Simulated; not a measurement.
The numbers below are computed, except where a source is named.
Neutral americium, 95 electrons, occupied as [Rn] 5f7 7s2 (the NIST ground configuration). Code: a radial shooting solver on a logarithmic mesh with Libxc functionals. Model: scalar-relativistic Kohn-Sham, exchange-only LDA, spin-polarised, spherical densities, point nucleus; open shells are filled with parallel spins first (spin-orbit coupling, left out, can overturn this in heavy ions).

X-ray form factor f0, the Fourier transform of the density (f0(0) = 95):

| sin(theta)/lambda (1/angstrom) | f0 (electrons) |
|---|---|
| 0.05 | 93.333 |
| 0.1 | 89.485 |
| 0.15 | 84.940 |
| 0.2 | 80.240 |
| 0.25 | 75.603 |
| 0.3 | 71.205 |
| 0.4 | 63.478 |
| 0.5 | 57.134 |
| 0.6 | 51.824 |
| 0.8 | 43.323 |
| 1 | 36.863 |
| 1.25 | 30.631 |
| 1.5 | 25.635 |
| 2 | 18.526 |

Run time: the run behind this needed 0.4 s of wall time on one thread (processor not recorded).
